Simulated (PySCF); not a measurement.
All values below come from PBE-D3(BJ)/def2-SVPD // PBE0-D3(BJ)/def2-SVP run with PySCF. Isolated molecules, 0 K electronic values unless said otherwise. Excitations are Tamm–Dancoff values on a coarser integration grid. In the def2 sets, heavy atoms carry core potentials.

Reference species: TeB11H11 (neutral, multiplicity 1).

```yaml
dipole_moment: 5.50 D
S1 excitation (TDA): 4.41 eV
HOMO: -7.62 eV
```

After one change: the dipole moment falls by 5.50 D; the S1 excitation (TDA) rises by 1.45 eV; the HOMO increases by 0.19 eV.

Task: What was changed between the two runs? The new species is one of these.
A) ortho-As2B10H10
B) SB11H11
C) para-Si2B10H12
D) ortho-P2B10H10

Result: C, para-Si2B10H12
